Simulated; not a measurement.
Born–Oppenheimer molecular dynamics of CH₉NSSi₂ (14 atoms, charge 0, multiplicity 1). It starts from a relaxed structure.

Method: RKS PBE0-D4/STO-3G.

```json
{
 "ensemble": "NVE (velocity Verlet)",
 "time step": "0.5 fs",
 "steps asked": "301",
 "starting velocities drawn for": "1000 K",
 "seed": "62176"
}
```

Frames 0.5 fs apart, positions in Å, forces in eV/Å.

Velocities at 15.0 fs (Å/ps):

```
N -3.01 7.84 1.67
C -1.63 -7.76 7.07
Si -0.01 3.01 0.44
Si 0.86 0.81 -3.24
S 2.29 -3.06 -1.60
H -27.06 -3.35 -11.43
H 6.08 -7.04 35.80
H 25.96 -24.03 -29.02
H -0.68 -11.74 -69.59
H -19.19 5.79 9.85
H -0.47 48.78 15.56
H -2.98 -9.25 34.07
H -9.83 -7.73 26.68
H -6.99 -17.31 9.51
```

```xyz
14
Properties=species:S:1:pos:R:3:forces:R:3 time_fs=15.0 energy_less_start_eV=0.589 T=623
N -0.696 2.139 0.989 -0.58 0.17 0.31
C -0.982 0.824 0.318 -0.22 -0.62 -1.53
Si 0.532 -0.321 0.501 -0.12 1.20 0.78
Si 0.167 -2.180 -0.606 1.01 -2.37 1.08
S 2.233 0.763 -0.194 0.08 -0.21 -0.76
H -0.139 2.737 0.328 0.37 -0.34 -0.30
H -1.593 2.692 1.032 -0.22 -0.26 -0.01
H -1.839 0.300 0.759 -0.08 0.36 0.81
H -1.315 0.847 -0.781 0.80 0.50 1.15
H 0.894 -0.581 1.895 -0.43 0.19 -0.35
H 0.263 -1.772 -1.917 -0.01 0.36 -2.09
H 1.411 -2.939 -0.347 -0.85 0.18 -0.27
H -0.952 -3.138 -0.518 0.38 0.87 0.34
H 2.038 0.624 -1.553 -0.14 -0.04 0.84
14
Properties=species:S:1:pos:R:3:forces:R:3 time_fs=15.5 energy_less_start_eV=0.673 T=570
N -0.697 2.143 0.989 -0.47 -0.38 0.34
C -0.982 0.820 0.322 0.07 -0.14 -2.67
Si 0.532 -0.320 0.501 -0.08 1.12 0.86
Si 0.168 -2.179 -0.608 0.94 -2.42 1.25
S 2.234 0.761 -0.194 0.08 -0.20 -0.62
H -0.152 2.735 0.322 0.46 -0.18 -0.41
H -1.590 2.688 1.050 -0.49 -0.10 -0.02
H -1.826 0.288 0.746 -0.58 0.17 1.07
H -1.314 0.842 -0.814 1.00 0.49 2.11
H 0.884 -0.578 1.899 -0.41 0.19 -0.39
H 0.263 -1.748 -1.911 -0.01 0.28 -2.09
H 1.409 -2.944 -0.330 -0.89 0.23 -0.37
H -0.957 -3.141 -0.504 0.49 0.98 0.25
H 2.034 0.615 -1.547 -0.14 -0.04 0.69
14
Properties=species:S:1:pos:R:3:forces:R:3 time_fs=16.0 energy_less_start_eV=0.766 T=511
N -0.699 2.146 0.990 -0.35 -0.88 0.33
C -0.983 0.816 0.324 0.40 0.32 -3.49
Si 0.532 -0.318 0.501 -0.05 1.05 0.92
Si 0.168 -2.179 -0.609 0.89 -2.34 1.23
S 2.235 0.760 -0.195 0.09 -0.19 -0.43
H -0.165 2.732 0.315 0.52 -0.04 -0.50
H -1.589 2.684 1.068 -0.71 0.04 -0.04
H -1.815 0.277 0.735 -1.03 -0.01 1.27
H -1.311 0.838 -0.843 1.10 0.47 2.79
H 0.873 -0.575 1.903 -0.37 0.19 -0.40
H 0.263 -1.722 -1.911 -0.01 0.14 -1.91
H 1.404 -2.948 -0.315 -0.88 0.26 -0.45
H -0.960 -3.141 -0.490 0.56 1.05 0.17
H 2.030 0.607 -1.540 -0.15 -0.05 0.50
14
Properties=species:S:1:pos:R:3:forces:R:3 time_fs=16.5 energy_less_start_eV=0.844 T=462
N -0.701 2.150 0.991 -0.23 -1.30 0.30
C -0.984 0.812 0.327 0.68 0.70 -4.01
Si 0.532 -0.316 0.502 -0.03 0.98 0.95
Si 0.169 -2.179 -0.610 0.84 -2.15 1.05
S 2.236 0.758 -0.196 0.11 -0.17 -0.19
H -0.175 2.730 0.307 0.51 0.07 -0.54
H -1.589 2.680 1.085 -0.86 0.14 -0.06
H -1.806 0.266 0.727 -1.36 -0.15 1.40
H -1.305 0.835 -0.864 1.13 0.45 3.25
H 0.861 -0.571 1.906 -0.33 0.18 -0.39
H 0.262 -1.696 -1.915 -0.03 -0.05 -1.59
H 1.397 -2.951 -0.300 -0.83 0.26 -0.53
H -0.962 -3.139 -0.475 0.59 1.09 0.10
H 2.026 0.598 -1.531 -0.17 -0.07 0.26
14
Properties=species:S:1:pos:R:3:forces:R:3 time_fs=17.0 energy_less_start_eV=0.888 T=434
N -0.702 2.154 0.992 -0.14 -1.60 0.23
C -0.985 0.808 0.328 0.82 0.97 -4.25
Si 0.532 -0.315 0.502 -0.02 0.91 0.94
Si 0.170 -2.180 -0.612 0.79 -1.85 0.77
S 2.237 0.757 -0.197 0.13 -0.14 0.06
H -0.185 2.727 0.297 0.45 0.14 -0.51
H -1.591 2.676 1.103 -0.91 0.20 -0.10
H -1.800 0.255 0.722 -1.52 -0.19 1.43
H -1.297 0.833 -0.878 1.10 0.44 3.51
H 0.848 -0.566 1.907 -0.29 0.17 -0.34
H 0.262 -1.671 -1.923 -0.06 -0.28 -1.17
H 1.389 -2.953 -0.286 -0.74 0.23 -0.58
H -0.963 -3.134 -0.460 0.57 1.09 0.03
H 2.021 0.589 -1.522 -0.19 -0.09 0.00
14
Properties=species:S:1:pos:R:3:forces:R:3 time_fs=17.5 energy_less_start_eV=0.893 T=430
N -0.704 2.157 0.993 -0.08 -1.77 0.13
C -0.985 0.805 0.328 0.81 1.10 -4.25
Si 0.532 -0.313 0.503 -0.01 0.84 0.92
Si 0.170 -2.180 -0.613 0.75 -1.46 0.42
S 2.239 0.755 -0.198 0.15 -0.11 0.31
H -0.193 2.725 0.287 0.33 0.16 -0.43
H -1.595 2.673 1.120 -0.86 0.20 -0.17
H -1.798 0.242 0.721 -1.48 -0.12 1.36
H -1.286 0.832 -0.884 1.01 0.42 3.61
H 0.835 -0.561 1.908 -0.24 0.15 -0.28
H 0.262 -1.646 -1.934 -0.08 -0.53 -0.71
H 1.378 -2.955 -0.274 -0.61 0.18 -0.62
H -0.962 -3.127 -0.445 0.50 1.05 -0.03
H 2.016 0.579 -1.513 -0.21 -0.11 -0.26
14
Properties=species:S:1:pos:R:3:forces:R:3 time_fs=18.0 energy_less_start_eV=0.863 T=449
N -0.706 2.160 0.995 -0.06 -1.82 0.02
C -0.985 0.801 0.328 0.64 1.10 -4.00
Si 0.532 -0.311 0.503 -0.01 0.76 0.88
Si 0.171 -2.181 -0.614 0.72 -1.01 0.06
S 2.240 0.753 -0.199 0.17 -0.08 0.55
H -0.201 2.723 0.275 0.17 0.16 -0.29
H -1.601 2.671 1.137 -0.70 0.16 -0.26
H -1.799 0.230 0.723 -1.27 0.06 1.20
H -1.273 0.832 -0.880 0.89 0.40 3.54
H 0.821 -0.556 1.909 -0.18 0.13 -0.20
H 0.261 -1.622 -1.947 -0.11 -0.79 -0.26
H 1.366 -2.957 -0.264 -0.44 0.10 -0.65
H -0.960 -3.117 -0.430 0.40 0.97 -0.08
H 2.010 0.570 -1.504 -0.23 -0.13 -0.51
14
Properties=species:S:1:pos:R:3:forces:R:3 time_fs=18.5 energy_less_start_eV=0.810 T=483
N -0.708 2.162 0.996 -0.08 -1.79 -0.10
C -0.986 0.798 0.327 0.38 0.99 -3.52
Si 0.532 -0.309 0.504 -0.01 0.69 0.82
Si 0.172 -2.181 -0.615 0.69 -0.52 -0.30
S 2.241 0.752 -0.200 0.19 -0.06 0.73
H -0.208 2.722 0.262 -0.02 0.13 -0.12
H -1.609 2.668 1.154 -0.47 0.07 -0.37
H -1.804 0.218 0.728 -0.92 0.31 0.97
H -1.257 0.834 -0.869 0.72 0.39 3.29
H 0.806 -0.550 1.908 -0.12 0.11 -0.10
H 0.260 -1.600 -1.960 -0.13 -1.02 0.16
H 1.353 -2.958 -0.255 -0.25 0.00 -0.65
H -0.957 -3.105 -0.415 0.26 0.86 -0.12
H 2.004 0.560 -1.497 -0.24 -0.15 -0.71
14
Properties=species:S:1:pos:R:3:forces:R:3 time_fs=19.0 energy_less_start_eV=0.751 T=520
N -0.710 2.165 0.997 -0.12 -1.70 -0.21
C -0.986 0.795 0.325 0.09 0.82 -2.79
Si 0.532 -0.306 0.505 -0.01 0.61 0.75
Si 0.173 -2.182 -0.616 0.66 -0.01 -0.62
S 2.242 0.750 -0.201 0.20 -0.04 0.86
H -0.215 2.721 0.249 -0.21 0.09 0.07
H -1.619 2.666 1.169 -0.21 -0.04 -0.49
H -1.811 0.207 0.735 -0.50 0.59 0.69
H -1.240 0.836 -0.849 0.51 0.39 2.83
H 0.792 -0.545 1.908 -0.07 0.08 0.00
H 0.259 -1.581 -1.973 -0.14 -1.24 0.53
H 1.340 -2.960 -0.247 -0.04 -0.11 -0.65
H -0.953 -3.091 -0.401 0.09 0.73 -0.14
H 1.997 0.549 -1.491 -0.25 -0.16 -0.84
14
Properties=species:S:1:pos:R:3:forces:R:3 time_fs=19.5 energy_less_start_eV=0.707 T=548
N -0.711 2.167 0.998 -0.17 -1.59 -0.31
C -0.986 0.793 0.323 -0.17 0.62 -1.78
Si 0.532 -0.304 0.506 -0.02 0.53 0.68
Si 0.174 -2.183 -0.618 0.65 0.49 -0.89
S 2.244 0.749 -0.201 0.19 -0.03 0.90
H -0.223 2.720 0.237 -0.39 0.05 0.26
H -1.628 2.664 1.183 0.07 -0.16 -0.61
H -1.818 0.197 0.744 -0.07 0.88 0.39
H -1.221 0.839 -0.823 0.24 0.39 2.10
H 0.777 -0.539 1.907 -0.01 0.05 0.11
H 0.257 -1.564 -1.985 -0.16 -1.41 0.82
H 1.326 -2.961 -0.241 0.18 -0.24 -0.62
H -0.949 -3.075 -0.387 -0.11 0.57 -0.15
H 1.990 0.539 -1.488 -0.23 -0.16 -0.89
14
Properties=species:S:1:pos:R:3:forces:R:3 time_fs=20.0 energy_less_start_eV=0.694 T=555
N -0.713 2.168 0.999 -0.22 -1.48 -0.40
C -0.986 0.790 0.320 -0.33 0.43 -0.46
Si 0.532 -0.302 0.507 -0.03 0.44 0.61
Si 0.175 -2.183 -0.619 0.64 0.97 -1.10
S 2.245 0.747 -0.202 0.16 -0.03 0.85
H -0.232 2.720 0.225 -0.53 0.03 0.42
H -1.638 2.661 1.196 0.32 -0.26 -0.73
H -1.827 0.189 0.754 0.33 1.12 0.10
H -1.202 0.842 -0.792 -0.08 0.41 1.06
H 0.762 -0.533 1.907 0.04 0.02 0.21
H 0.255 -1.551 -1.994 -0.16 -1.55 1.04
H 1.313 -2.964 -0.237 0.40 -0.36 -0.59
H -0.946 -3.058 -0.373 -0.33 0.41 -0.15
H 1.982 0.528 -1.486 -0.20 -0.14 -0.85
14
Properties=species:S:1:pos:R:3:forces:R:3 time_fs=20.5 energy_less_start_eV=0.730 T=531
N -0.715 2.170 1.000 -0.25 -1.41 -0.46
C -0.986 0.787 0.317 -0.38 0.27 1.16
Si 0.532 -0.300 0.508 -0.04 0.36 0.55
Si 0.176 -2.184 -0.620 0.65 1.40 -1.24
S 2.246 0.746 -0.203 0.12 -0.05 0.72
H -0.242 2.719 0.214 -0.65 0.02 0.56
H -1.647 2.658 1.207 0.52 -0.34 -0.83
H -1.834 0.184 0.764 0.66 1.31 -0.17
H -1.183 0.847 -0.758 -0.45 0.45 -0.33
H 0.747 -0.526 1.907 0.09 0.00 0.30
H 0.253 -1.542 -2.001 -0.16 -1.65 1.19
H 1.300 -2.967 -0.234 0.59 -0.48 -0.56
H -0.943 -3.040 -0.359 -0.54 0.24 -0.15
H 1.973 0.516 -1.486 -0.16 -0.11 -0.74
```

Of the whole run (150 fs, mean temperature of the second half 492 K): The conserved energy stayed within 0.9 meV per atom of its start (net change 0.68 meV per atom), so the integration is sound. The temperature averaged 0.49 of the 1000 K drawn at the start: a run that starts near a minimum puts about half its kinetic energy into the potential. A run of 0.15 ps of so small a system gives no equilibrium averages. Limits of this set-up: minimal basis.

Time of the run: 13 min on 1 thread of Arm Neoverse V1, on a shared host, peak memory 0.11 GiB.
